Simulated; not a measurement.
Reaction (ligand exchange at the Al–Br bond): `[CH3][AlH][Br]` + `BO` → `B[O][AlH][CH3]` + HBr

Calculated with an electronic-structure code (gas phase, PBE0-D4/def2-TZVP geometries, no zero-point term in ΔE). CCSD(T)/CBS adds triple-zeta CCSD(T) − MP2 to the extrapolated MP2 energy (def2 sets, frozen cores). This one scheme is used for every species. Functionals use def2-TZVPP. B3LYP here is the variant with VWN-RPA as its local correlation; programs differ in this. HSE06 is defined as in plane-wave codes. For Br outer-core shells are correlated without core-valence functions, which leaves a few kJ/mol of doubt a bond. Scalar relativity is left out up to krypton. One conformer a species, not always the lowest.

```
             level  ΔE (kJ/mol)  difference from CCSD(T)/CBS
       LDA (SPW92)         28.8                         -2.5
            PBE-D4         33.6                          2.3
         revPBE-D4         33.0                          1.7
           BLYP-D4         20.4                        -10.9
         r2SCAN-D4         30.2                         -1.1
           PBE0-D4         36.2                          4.9
          B3LYP-D4         23.6                         -7.7
        r2SCANh-D4         31.3                          0.0
          HSE06-D4         36.8                          5.5
          BHLYP-D4         26.5                         -4.8
      CAM-B3LYP-D4         21.0                        -10.3
           ωB97X-V         30.0                         -1.3
           ωB97M-V         30.4                         -0.9
            B2PLYP         26.1                         -5.2
          PBE-QIDH         36.0                          4.7
               PBE         34.1                          2.8
              BLYP         21.5                         -9.8
              PBE0         36.6                          5.3
             B3LYP         24.2                         -7.1
           r2SCANh         31.6                          0.3
           r2SCAN0         33.2                          1.9
             HSE06         37.1                          5.8
             BHLYP         25.9                         -5.4
         CAM-B3LYP         21.4                         -9.9
           LC-ωPBE         31.7                          0.4
RPA@PBE/def2-TZVPP         25.5                         -5.8
       HF/def2-SVP         29.7                         -1.6
      MP2/def2-SVP         30.8                         -0.5
     CCSD/def2-SVP         27.5                         -3.8
  CCSD(T)/def2-SVP         28.0                         -3.3
     HF/def2-TZVPP         29.9                         -1.4
    MP2/def2-TZVPP         31.2                         -0.1
SCS-MP2/def2-TZVPP         27.4                         -3.9
   CCSD/def2-TZVPP         27.6                         -3.7
     HF/def2-QZVPP         27.8                         -3.5
    MP2/def2-QZVPP         32.2                          0.9
SCS-MP2/def2-QZVPP         28.4                         -2.9
      HF/CBS(def2)         27.5                         -3.8
     MP2/CBS(def2)         34.1                          2.8
    CCSD/CBS(def2)         30.5                         -0.8
       CCSD(T)/CBS         31.3                            0
```

Largest T1 diagnostic among the species: 0.014.

Leaving LDA and LC-ωPBE aside and taking each functional with its dispersion term where it has one, the values spread over 16.4 kJ/mol, from BLYP-D4 to HSE06-D4. LDA lies −5.2 kJ/mol from PBE without D4. From BLYP to BHLYP (50 % exact exchange), in def2-TZVPP and without D4, ΔE moves by +4.3 kJ/mol.

CCSD(T)/CBS has its own doubt, a few kJ/mol and more with outer-core shells, so smaller differences from it don't rank the levels.

Wall-clock times of runs on species here (2 to 10 atoms): HSE06-D4/def2-TZVPP single point, 0.86 s; PBE-D4/def2-TZVPP single point (4 runs), 0.55 to 3.1 s each; B3LYP-D4/def2-TZVPP single point (4 runs), 0.55 to 5.5 s each; r2SCANh-D4/def2-TZVPP single point (4 runs), 0.85 to 5.5 s each; wB97M-V/def2-TZVPP single point (4 runs), 1.5 to 14 s each; PBE0-D4/def2-TZVP vibrational analysis (4 runs), 3.5 s to 2.2 min each. They ran on 2 threads of AMD EPYC 7R13 or Arm Neoverse V1 (where recorded). Some hosts were shared, and the program was a development build.
